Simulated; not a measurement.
The numbers below are computed, except where a source is named.
All-electron atom: Tb+ in [Kr] 4d10 4f9 5s1 5p6 6s1 7s1 (not the ground configuration). Level of theory: scalar-relativistic Kohn-Sham, r2SCAN, spin-polarised, spherical densities, finite nucleus; open shells are filled with parallel spins first (spin-orbit coupling, left out, can overturn this in heavy ions); meta-GGA in the generalised Kohn-Sham scheme; Fermi nuclear charge, rms radius 5.06 fm (a radial shooting solver on a logarithmic mesh with Libxc functionals).

Normalised radial functions P(r) = r R(r), r in bohr:

| r | 5p up |
|---|---|
| 0.0007707 | 0.0007 |
| 0.0009044 | 0.0009 |
| 0.00107 | 0.0012 |
| 0.001255 | 0.0015 |
| 0.001485 | 0.0020 |
| 0.001743 | 0.0027 |
| 0.002045 | 0.0035 |
| 0.002419 | 0.0046 |
| 0.002839 | 0.0061 |
| 0.003332 | 0.0080 |
| 0.003941 | 0.0106 |
| 0.004625 | 0.0139 |
| 0.005471 | 0.0184 |
| 0.00642 | 0.0239 |
| 0.007534 | 0.0309 |
| 0.008913 | 0.0402 |
| 0.01046 | 0.0514 |
| 0.01227 | 0.0652 |
| 0.01452 | 0.0827 |
| 0.01704 | 0.1024 |
| 0.02016 | 0.1261 |
| 0.02365 | 0.1507 |
| 0.02776 | 0.1759 |
| 0.03283 | 0.2003 |
| 0.03853 | 0.2180 |
| 0.04558 | 0.2254 |
| 0.05349 | 0.2160 |
| 0.06277 | 0.1848 |
| 0.07425 | 0.1241 |
| 0.08714 | 0.0396 |
| 0.1023 | -0.0651 |
| 0.121 | -0.1812 |
| 0.142 | -0.2743 |
| 0.1679 | -0.3231 |
| 0.1971 | -0.2966 |
| 0.2312 | -0.1870 |
| 0.2735 | 0.0046 |
| 0.321 | 0.2190 |
| 0.3767 | 0.4020 |
| 0.4456 | 0.4884 |
| 0.5229 | 0.4239 |
| 0.6186 | 0.2004 |
| 0.726 | -0.1138 |
| 0.8519 | -0.4521 |
| 1.008 | -0.7488 |
| 1.183 | -0.9144 |
| 1.399 | -0.9402 |
| 1.642 | -0.8402 |
| 1.927 | -0.6638 |
| 2.279 | -0.4554 |
| 2.674 | -0.2802 |
| 3.138 | -0.1521 |
| 3.713 | -0.0703 |
| 4.357 | -0.0270 |
| 5.154 | -0.0078 |
| 6.048 | -0.0019 |
| 7.097 | -0.0004 |
| 8.396 | 0.0000 |
| 9.853 | 0.0000 |
| 11.56 | 0.0000 |
| 13.68 | 0.0000 |
| 16.05 | 0.0000 |
| 18.99 | 0.0000 |
| 22.28 | 0.0000 |

5p up: eigenvalue -41.798 eV, 3 radial nodes at r = 0.0928, 0.273, 0.687 bohr, <r> = 1.51 bohr, 90 % of the charge inside 2.20 bohr.

The calculation behind this took 0.32 s on one thread (processor not recorded).
